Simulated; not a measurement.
Results of a calculation; reference values are marked as such.
Species: Pm21+. Configuration: [Kr] 4d4.

Code: a radial shooting solver on a logarithmic mesh with Libxc functionals. Model: Dirac Kohn-Sham, PBE, spin-unpolarised, spherical densities, point nucleus; open shells fill j = l - 1/2 first.

Energy parts (hartree):
part                       energy
total                  -9845.1072
kinetic                10663.9142
electron-nucleus      -23218.2417
Hartree                 2917.2264
exchange-correlation    -208.0061

Orbitals (lengths in bohr, moments of r in powers of bohr; <r^-3> diverges for s and p1/2):
orbital  occ.  eigenvalue (hartree)  <r^-3>      <r^2>  small-component weight
1s1/2       2             -1674.651       -  0.0007316                5.13e-02
2s1/2       2             -290.2669       -    0.01149                1.12e-02
2p1/2       2             -276.0266       -   0.008384                1.13e-02
2p3/2       4             -255.4302    8413   0.009629                1.05e-02
3s1/2       2             -79.63493       -    0.07665                3.54e-03
3p1/2       2             -73.56240       -    0.07168                3.48e-03
3p3/2       4             -69.37014    1765    0.07873                3.28e-03
3d3/2       4             -58.88776   293.9    0.06323                3.16e-03
3d5/2       6             -57.97473   264.4    0.06520                3.10e-03
4s1/2       2             -30.78150       -     0.3494                1.27e-03
4p1/2       2             -28.37126       -     0.3589                1.22e-03
4p3/2       4             -27.27634   467.2     0.3856                1.16e-03
4d3/2       4             -23.26939   72.06     0.4009                1.05e-03
4d5/2       0             -23.04787   64.65     0.4090                1.04e-03

The highest occupied level is 4d3/2 at -633.19 eV. For comparison, the ionisation energy in NIST's Atomic Spectra Database is 651 eV (theoretical). In exact Kohn-Sham theory the highest level is minus the ionisation energy, but local and semilocal functionals leave it too shallow, through self-interaction and a potential that decays too fast; potentials with the right tail come closer. Summed over all electrons, <r^2> = 5.898 bohr^2, which gives a Langevin (diamagnetic) susceptibility term of -4.67 x 10^-6 cm^3/mol.

Beside tabulated values, note that spin-unpolarised runs miss the spin-polarisation part of the exchange energy of open shells.

Run time: the run behind this took 0.15 s of wall time on one thread (processor not recorded).
